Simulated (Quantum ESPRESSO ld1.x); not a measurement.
ld1.x (Quantum ESPRESSO 7.5) input

```
 &input
    atom='Fm',
    iswitch=1,
    rel=2,
    dft='PBESOL',
    config='[Kr] 4d10',
    rel_dist='average',
    verbosity='high',
    lsmall=.true.,
    prefix='ld1',
    max_out_wfc=37,
    file_charge='ld1.rho',
 /
```

Output (excerpt):

```
     Program LD1 v.7.5 starts

     --------------------------- All-electron run ----------------------------

     dirac relativistic calculation

     atomic number is100.00
     dft =PBESOL   lsd =0 sic =0 latt =0  beta=0.20 tr2=1.0E-14
     Exchange-correlation= PBESOL
                           (   1   4  10   8   0   0   0)
     mesh =2153 r(mesh) = 100.56757 a.u. xmin = -8.00 dx = 0.00800
     1 Ry =  13.60569312 eV, c = 137.03599908

     n l j   nl                  e(Ry)          e(Ha)          e(eV)
     Spin orbit split results
     1 0 0.5 1S 1( 2.00)  -10678.897067346   -5339.448533673-145293.7963903
     2 0 0.5 2S 1( 2.00)   -2224.511410618   -1112.255705309 -30266.0196015
     2 1 0.5 2P 1( 2.00)   -2156.194902871   -1078.097451436 -29336.5261618
     2 1 1.5 2P 1( 4.00)   -1725.963670574    -862.981835287 -23482.9320433
     3 0 0.5 3S 1( 2.00)    -723.729126035    -361.864563018  -9846.8363930
     3 1 0.5 3P 1( 2.00)    -693.458249303    -346.729124652  -9434.9801336
     3 1 1.5 3P 1( 4.00)    -590.400809391    -295.200404696  -8032.8122321
     4 0 0.5 4S 1( 2.00)    -320.505008914    -160.252504457  -4360.6927957
     4 1 0.5 4P 1( 2.00)    -306.850284869    -153.425142435  -4174.9108106
     4 1 1.5 4P 1( 4.00)    -273.918733327    -136.959366664  -3726.8542263
     3 2 1.5 3D 1( 4.00)    -545.409392869    -272.704696435  -7420.6728258
     3 2 2.5 3D 1( 6.00)    -525.584953280    -262.792476640  -7150.9475844
     4 2 1.5 4D 1( 4.00)    -253.604158791    -126.802079396  -3450.4603592
     4 2 2.5 4D 1( 6.00)    -247.285266274    -123.642633137  -3364.4874468
     Averaged results
     1 0     1S 1( 2.00)  -10678.897067346   -5339.448533673-145293.7963903
     2 0     2S 1( 2.00)   -2224.511410618   -1112.255705309 -30266.0196015
     2 1     2P 1( 6.00)   -1869.374081340    -934.687040670 -25434.1300828
     3 0     3S 1( 2.00)    -723.729126035    -361.864563018  -9846.8363930
     3 1     3P 1( 6.00)    -624.753289362    -312.376644681  -8500.2015326
     4 0     4S 1( 2.00)    -320.505008914    -160.252504457  -4360.6927957
     4 1     4P 1( 6.00)    -284.895917175    -142.447958587  -3876.2064211
     3 2     3D 1(10.00)    -533.514729116    -266.757364558  -7258.8376809
     4 2     4D 1(10.00)    -249.812823281    -124.906411640  -3398.8766117

     final scf error:  4.8E-15 reached in  33 iterations

     Etot =  -65647.934645 Ry,  -32823.967323 Ha, -893185.652945 eV

     Ekin =   86304.706534 Ry,   43152.353267 Ha, 1174235.352169 eV
     Encl = -164599.355743 Ry,  -82299.677872 Ha,-2239488.322483 eV
     Eh   =   13520.411595 Ry,    6760.205797 Ha,  183954.571052 eV
     Exc  =    -873.697031 Ry,    -436.848515 Ha,  -11887.253684 eV

     normalization and overlap integrals

     s(1S/1S) =  1.000000  <r> =   0.0120  <r2> =    0.0002  r(max) =   0.0069
     LC norm =  0.84395870 + SC norm =  0.15604130 =  1.00000000
     s(2S/2S) =  1.000000  <r> =   0.0494  <r2> =    0.0030  r(max) =   0.0422
     LC norm =  0.96259741 + SC norm =  0.03740259 =  1.00000000
     s(2P/2P) =  1.000000  <r> =   0.0395  <r2> =    0.0020  r(max) =   0.0302
     LC norm =  0.96247759 + SC norm =  0.03752242 =  1.00000000
     s(2P/2P) =  1.000000  <r> =   0.0509  <r2> =    0.0032  r(max) =   0.0396
     LC norm =  0.96951362 + SC norm =  0.03048638 =  1.00000000
     s(3S/3S) =  1.000000  <r> =   0.1284  <r2> =    0.0190  r(max) =   0.1204
     LC norm =  0.98684238 + SC norm =  0.01315762 =  1.00000000
     s(3P/3P) =  1.000000  <r> =   0.1200  <r2> =    0.0169  r(max) =   0.1111
     LC norm =  0.98691386 + SC norm =  0.01308614 =  1.00000000
     s(3P/3P) =  1.000000  <r> =   0.1396  <r2> =    0.0227  r(max) =   0.1304
     LC norm =  0.98891858 + SC norm =  0.01108142 =  1.00000000
     s(4S/4S) =  1.000000  <r> =   0.2632  <r2> =    0.0783  r(max) =   0.2574
     LC norm =  0.99439294 + SC norm =  0.00560706 =  1.00000000
     s(4P/4P) =  1.000000  <r> =   0.2586  <r2> =    0.0762  r(max) =   0.2533
     LC norm =  0.99448550 + SC norm =  0.00551450 =  1.00000000
     s(4P/4P) =  1.000000  <r> =   0.2892  <r2> =    0.0949  r(max) =   0.2856
     LC norm =  0.99518058 + SC norm =  0.00481942 =  1.00000000
     s(3D/3D) =  1.000000  <r> =   0.1198  <r2> =    0.0168  r(max) =   0.1001
     LC norm =  0.98909321 + SC norm =  0.01090679 =  1.00000000
     s(3D/3D) =  1.000000  <r> =   0.1254  <r2> =    0.0183  r(max) =   0.1042
     LC norm =  0.98956165 + SC norm =  0.01043835 =  1.00000000
     s(4D/4D) =  1.000000  <r> =   0.2769  <r2> =    0.0880  r(max) =   0.2679
     LC norm =  0.99536459 + SC norm =  0.00463541 =  1.00000000
     s(4D/4D) =  1.000000  <r> =   0.2850  <r2> =    0.0930  r(max) =   0.2766
     LC norm =  0.99552220 + SC norm =  0.00447780 =  1.00000000

     LC charge = 45.12612218 + SC charge =  0.87387782 = 46.00000000

     ------------------------ End of All-electron run ------------------------
```

Run on one thread of a shared host, so times are rough (Intel(R) Xeon(R) Processor @ 2.60GHz): 0.65 s of CPU time, 0.67 s wall, 33 iterations on 2153 mesh points.
